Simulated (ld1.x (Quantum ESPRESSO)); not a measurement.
**Np ultrasoft: all-electron and pseudo phase curves**

Np (Z = 93), ultrasoft, made with ld1.x (Quantum ESPRESSO) 7.5 (LDA (PZ), scalar-relativistic). Core [Xe] 4f14 5d10, reference 5f4 6s2 6p6 6d1 7s1.5 7p0 (charge +0.5). Waves: 6s (bound): rcut 1.80, rcutus 2.05 bohr; 7s (bound): rcut 1.80, rcutus 2.05 bohr; 6p (bound): rcut 2.45, rcutus 3.35 bohr; 7p (bound, empty): rcut 2.45, rcutus 3.35 bohr; 6d (bound): rcut 2.00, rcutus 2.75 bohr; 6d channel at 1.45 Ry: rcut 2.00, rcutus 2.75 bohr; 5f (bound): rcut 1.45, rcutus 1.60 bohr; 5f channel at -0.05 Ry: rcut 1.45, rcutus 1.60 bohr. Local part: all-electron potential smoothed inside 2.02 bohr (lloc = -1). Core correction: Bessel-smoothed model core inside 1.05 bohr. Augmentation charge: PSQ, inside the norm-conserving radii.

The phase is arctan(r·u′/u) with u = r·R(r), unwrapped; energies in Ry, scanned from -6 to 5 Ry. A pole is an energy at which the radial function vanishes at the test radius. The pseudo phase is shifted by a multiple of π to meet the all-electron one at the reference energy, and phase errors are pseudo minus all-electron; the curves can meet again beyond the range given. Levels narrower than the energy grid can be missing from the lists of poles. n/a: not evaluated, since a narrow level or a reset projector energy made the automatic matching unsafe.

**Question.** For each channel, where are the poles, and over which energies does the pseudopotential scatter like the atom?

**Answer.**

```tsv
channel	radius (bohr)	reference energy (Ry)	poles, all-electron	poles, pseudo	unbroken range about the reference energy with phases within 0.05 rad	phase error 1 Ry above the reference energy (rad)
s	3.66	-0.52	0.63	0.62, 2.93	n/a	n/a
p	3.66	-0.24	-1.94, 1.83	-1.93, -1.64, 1.18	-1.3 to 0.0	-0.115
d	3.66	-0.38	0.05, 3.74	0.05, 3.77	the whole range	+0.000
f	3.66	-0.54	-0.51, 2.25	-0.51, 2.25	the whole range	-0.000
```

The ghost test of this file was not conclusive. Its overlap operator is not positive definite in a basis up to 400 Ry (lowest eigenvalue p -0.36), so the file is unfit for use: the generalised eigenproblem breaks down once the basis is large enough, and its test numbers describe a broken file.

Phases in the s channel:

| E (Ry) | all-electron | pseudo |
| --- | --- | --- |
| -6.00 | 1.450 | 1.450 |
| -5.74 | 1.446 | 1.446 |
| -5.48 | 1.443 | 1.443 |
| -5.22 | 1.439 | 1.439 |
| -4.96 | 1.435 | 1.435 |
| -4.70 | 1.429 | 1.429 |
| -4.44 | 1.423 | 1.423 |
| -4.18 | 1.415 | 1.414 |
| -3.92 | 1.154 | 1.154 |
| -3.66 | -1.727 | -1.727 |
| -3.40 | -1.739 | -1.739 |
| -3.14 | -1.750 | -1.750 |
| -2.88 | -1.762 | -1.762 |
| -2.62 | -1.777 | -1.777 |
| -2.36 | -1.795 | -1.795 |
| -2.10 | -1.818 | -1.818 |
| -1.84 | -1.850 | -1.850 |
| -1.58 | -1.896 | -1.896 |
| -1.32 | -1.970 | -1.971 |
| -1.06 | -2.113 | -2.113 |
| -0.80 | -2.473 | -2.474 |
| -0.54 | -3.474 | -3.473 |
| -0.28 | -4.240 | -4.240 |
| -0.02 | -4.499 | -4.499 |
| 0.24 | -4.616 | -4.617 |
| 0.50 | -4.685 | -4.687 |
| 0.76 | -4.735 | -4.737 |
| 1.02 | -4.776 | -4.780 |
| 1.28 | -4.815 | -4.822 |
| 1.54 | -4.857 | -4.871 |
| 1.80 | -4.909 | -4.942 |
| 2.06 | -4.982 | -5.079 |
| 2.32 | -5.107 | -5.605 |
| 2.58 | -5.379 | -7.384 |
| 2.84 | -6.137 | -7.790 |
| 3.10 | -7.082 | -7.970 |
| 3.36 | -7.446 | -8.221 |
| 3.62 | -7.595 | -9.156 |
| 3.88 | -7.675 | -10.405 |
| 4.14 | -7.725 | -10.693 |
| 4.40 | -7.760 | -10.800 |
| 4.66 | -7.787 | -10.858 |
| 4.92 | -7.808 | -10.896 |

Timing: the run behind this took 2.1 s of wall time on one thread (processor not recorded).
